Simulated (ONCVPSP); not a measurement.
# Before and after: ONCV potential for Ra

| Quantity | Value |
| --- | --- |
| Element | Ra |
| Generator | ONCVPSP 4.0.1 |
| Type | optimised norm-conserving Vanderbilt (ONCV) |
| Functional | Wu-Cohen |
| Relativity | non-relativistic |
| Frozen core | [Xe] 4f14 5d10 |
| Valence charge | 10 |
| Reference configuration | 6s2 6p6 7s2 |
| Partial waves | 6s+7s: rc 3.20 bohr, ncon 3, nbas 6, qcut 4 1/bohr, 2 projectors; 6p: rc 2.80 bohr, ncon 4, nbas 9, qcut 4.1 1/bohr, 2 projectors, debl 1 Ha; d scattering state at 0.26 Ha: rc 3.15 bohr, ncon 3, nbas 7, qcut 2.9 1/bohr, 2 projectors, debl 1.4 Ha |
| Local potential | polynomial inside 2.10 bohr (lpopt 5, dvloc0 0 Ha) |
| Core correction | none |

In the d channel the program set the typed energies aside and used 0.050, 1.450 Ha.

Change: s: rc 3.92.

Cutoffs: the cutoffs (Ha) at which the residual kinetic energy of the hardest occupied pseudo-wave falls to 1 and 0.1 mHa per electron; they do not see the model core or the augmentation charge, which bear on the density cutoff. Errors are all-electron minus pseudo energies relative to the spin-unpolarised reference configuration.

Question: How do hardness, ghosts and transferability respond?

Answer: The potential gets neither clearly harder nor softer (5.3 Ha and 7.2 Ha → 5.3 Ha and 7.2 Ha); the p channel sets the loose cutoff, while the largest relative change is in s, which becomes softer; the lowest positive-energy flag moves from s at 25.0 eV to s at 14.8 eV; of the 4 tests that both files solve, the error grows in 2 and shrinks in 0 by more than 15 % and 0.3 meV (median size 0.4 → 0.6 meV); neither file shows a bound ghost.

```tsv
quantity	base	changed
cutoff, loose	5.3 Ha	5.3 Ha
cutoff, tight	7.2 Ha	7.2 Ha
loose cutoff by channel	s 4.8 Ha, p 5.3 Ha	s 3.3 Ha, p 5.3 Ha
bound ghosts	none	none
GHOST(+) flags under 300 eV	s at 25.0 eV	s at 14.8 eV
error for 6s2 6p6 7s1, meV [ΔE 4.94 eV]	-0.1	-0.1
error for 6s2 6p6 7s0, meV [ΔE 13.95 eV]	-1.0	-1.8
error for 6s2 6p6 7s1.5, meV [ΔE 1.98 eV]	0.0	0.0
error for 6s2 6p6 6d0.5 7s1.5, meV [ΔE 0.24 eV]	-0.8	-1.1
p: phases at 2.85 bohr within 0.05 rad from the reference energy up to (Ha; the scan ends near 5)	2.9	2.9
d: phases at 3.19 bohr within 0.05 rad from the reference energy up to (Ha; the scan ends near 5)	3.6	3.6
```

Of two timed runs behind this, the shorter took 4.1 s of wall time and the longer 4.3 s, on one thread (processor not recorded).
